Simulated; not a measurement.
Born–Oppenheimer molecular dynamics of CH9NOSi (13 atoms, charge 0, multiplicity 1). It starts at the highest image of a converged band. Of that band: Neighbouring images differ by up to 2.6 eV, so the band resolves the path poorly. A vibrational analysis at the climbing image gives one clearly imaginary mode, 1059i cm⁻¹: a first-order saddle point.

Theory: RKS BLYP/def2-SVP.

* ensemble: NVE (velocity Verlet)
* time step: 0.5 fs
* steps asked: 200
* starting velocities drawn for: 100 K
* seed: 2523

First frame:

```xyz
13
Properties=species:S:1:pos:R:3
Si 0.266 0.858 0.016
N -1.072 -0.276 0.854
H 1.603 0.719 0.658
H -0.104 1.105 -1.418
O -0.131 2.369 0.736
H -0.461 -1.015 0.174
C 0.768 -1.322 -0.788
H -2.066 -0.088 0.651
H -0.958 -0.407 1.870
H -0.837 2.874 0.292
H 1.320 -2.030 -0.127
H 1.538 -0.856 -1.442
H 0.134 -1.930 -1.477
```

Task: What does the run give?

Result: The run went to its last step.

* steps done: 200
* time covered: 100 fs
* mean temperature over the second half: 1607 K
* spread of the potential energy over the second half: 10.9 meV per atom
* mean potential energy of the second half above the start: -164.9 meV per atom

The conserved energy stayed within 0.44 meV per atom of its start (net change -0.057 meV per atom), so the integration is sound. The kinetic energy rose, since the run started high on the potential surface and went downhill. It ends in pieces (CH4 + H5NOSi), so much of that is their flight and rotation, not heat. A run of 0.1 ps of so small a system gives no equilibrium averages. The orbitals stay closed-shell, which can raise the energy where a bond breaks towards radicals; this wasn't checked here.

Task: What happens to the structure?

Result: Between its relaxed ends the band would form Si1–C7, N2–H6 and break Si1–N2, H6–C7. These pairs go: Si1–C7 2.38 → 5.79 Å, N2–H6 1.18 → 6.33 Å, Si1–N2 1.94 → 1.76 Å, H6–C7 1.59 → 1.18 Å. In the last frame they stand as before the step (other bonds may differ from the relaxed reactants and products). It ends as CH4 + H5NOSi. Pairs count as bonded within 1.25 times the sum of covalent radii (0.12 Å more for H–H). This is one draw of velocities; another would differ in detail.

Task: How do temperature and energy run in time?

Result: 
```
time (fs)  T (K)  potential energy less start (eV)  conserved less start (meV/atom)
        0    100                             0.000                             0.00
        3     50                             0.073                             0.09
        6     58                             0.060                             0.04
        9     50                             0.072                             0.05
       12     52                             0.069                             0.06
       15     65                             0.051                             0.05
       18     82                             0.026                             0.04
       21     96                             0.007                             0.10
       24    267                            -0.236                             0.07
       27    420                            -0.458                            -0.26
       30    646                            -0.780                            -0.35
       33    674                            -0.815                             0.09
       36    909                            -1.149                             0.04
       39   1072                            -1.382                             0.01
       42   1357                            -1.791                            -0.32
       45   1242                            -1.622                             0.12
       48   1545                            -2.057                            -0.18
       51   1378                            -1.812                             0.40
       54   1661                            -2.222                            -0.20
       57   1459                            -1.930                             0.15
       60   1751                            -2.351                            -0.29
       63   1588                            -2.113                             0.16
       66   1704                            -2.281                            -0.06
       69   1546                            -2.055                             0.14
       72   1727                            -2.319                            -0.38
       75   1624                            -2.169                            -0.16
       78   1638                            -2.185                             0.05
       81   1667                            -2.227                             0.02
       84   1688                            -2.260                            -0.14
       87   1681                            -2.251                            -0.27
       90   1483                            -1.966                             0.04
       93   1530                            -2.034                             0.00
       96   1502                            -1.992                             0.11
       99   1662                            -2.223                            -0.19
```

Run time: 3.8 min on 2 threads of Intel(R) Xeon(R) Platinum 8488C (Sapphire Rapids), with other jobs on the host, peak memory 0.16 GiB.
